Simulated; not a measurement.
Results at the PBE0-D4/def2-TZVP geometry: HOMO energy (ωB97M-V/def2-TZVPP) -9.19 eV; size of the dipole moment (B3LYP/def2-TZVPP) 1.35 D; HOMO energy (PBE/def2-TZVPP) -5.32 eV.

Each molecule was computed in one conformer, which needn't be the lowest.

(1) Which molecule gave them?
A. `CN1CCC1`
B. `NC1=C(F)S1`
C. `C/C(F)=[CH]\[ZnH]`
D. `NCC1CC1`

## Answers

(1) D. The others give `CN1CCC1`: -8.54, 0.71, -4.86; `C/C(F)=[CH]\[ZnH]`: -9.44, 1.06, -6.08; `NC1=C(F)S1`: -8.41, 5.13, -4.85.

B3LYP here is the variant with VWN-RPA as its local correlation; programs differ in this.

Wall-clock time of a run on species here: PBE0-D4/def2-TZVP vibrational analysis, 2 min. It ran on 2 threads of Arm Neoverse V1. Shared host; development build.
